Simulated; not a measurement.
PBE against PBE0 for C3H8Si2, multiplicity 1. Each level is taken at its own relaxed geometries (where no basis is named, def2-TZVP; DFT functionals carry a dispersion term only where D3 is named).

The structure compared is the lowest at PBE0 among those that both levels reach and that pass the checks made (modes over 15 cm⁻¹, clear bonding, no singlet with degenerate open orbitals and, where defined, T1 under 0.022 for singlets or 0.03 for open shells and <S²> within 0.1 of the pure value). Its geometry at PBE0:

```xyz
13

C     -0.9856    -0.4404     0.2222
C     -1.0689     1.0875     0.1339
Si     0.4908     2.1434     0.4494
Si     1.6980     0.1095     0.0983
C      0.2605    -0.9724    -0.4878
H     -1.8925    -0.8981    -0.1894
H     -0.9536    -0.7307     1.2785
H     -1.1898     1.3798    -0.9339
H     -1.9598     1.4895     0.6259
H      2.1381    -0.3513     1.4557
H      2.8952     0.0793    -0.7898
H      0.4153    -2.0359    -0.2903
H      0.1520    -0.8603    -1.5727
```
Charge 0, spin multiplicity 1.

```json
[
 {"quantity": "[SiH3][SiH2]C1C=C1 (Cs) above C1C[Si][SiH2]C1 (C1) (kcal/mol)", "PBE": "34.8", "PBE0": "36.4", "PBE − PBE0": "-1.6"},
 {"quantity": "[SiH3][C@@H]1CC=[SiH]1 (C1) above C1C[Si][SiH2]C1 (C1) (kcal/mol)", "PBE": "19.4", "PBE0": "21.1", "PBE − PBE0": "-1.7"},
 {"quantity": "C/C([SiH3])=C/[SiH] (Cs at PBE, C1 at PBE0) above C1C[Si][SiH2]C1 (C1) (kcal/mol)", "PBE": "25.4", "PBE0": "27.4", "PBE − PBE0": "-2.0"},
 {"quantity": "[SiH3][Si]C1CC1 (C1) above C1C[Si][SiH2]C1 (C1) (kcal/mol)", "PBE": "24.4", "PBE0": "25.9", "PBE − PBE0": "-1.5"},
 {"quantity": "mean C–C bond (Å)", "PBE": "1.541", "PBE0": "1.531", "PBE − PBE0": "+0.009"},
 {"quantity": "mean C–H bond (Å)", "PBE": "1.106", "PBE0": "1.098", "PBE − PBE0": "+0.008"},
 {"quantity": "mean C–Si bond (Å)", "PBE": "1.915", "PBE0": "1.901", "PBE − PBE0": "+0.014"},
 {"quantity": "mean Si–H bond (Å)", "PBE": "1.506", "PBE0": "1.495", "PBE − PBE0": "+0.011"},
 {"quantity": "mean Si–Si bond (Å)", "PBE": "2.400", "PBE0": "2.391", "PBE − PBE0": "+0.009"},
 {"quantity": "highest mode (cm⁻¹)", "PBE": "3026", "PBE0": "3110", "PBE − PBE0": "-83"},
 {"quantity": "harmonic zero-point energy (kcal/mol)", "PBE": "60.26", "PBE0": "62.32", "PBE − PBE0": "-2.05"}
]
```

Energy differences are electronic, without zero-point terms. The ab initio and DFT runs are restricted. Only some starts were tried; other isomers or loose complexes may lie lower. Modes are matched by rank, not by symmetry. 

PBE0 is itself an approximate functional, so these are differences between two approximations. Differences are taken before rounding.
Bonds are judged by distance (1.2 times the sum of covalent radii, 1.32 for bridging hydrogen, 1.5 where pieces are held stiffly; atoms across a flat four-ring of two O, N, S or halogen bridges, and doubly bridged s-block atoms, are not joined).
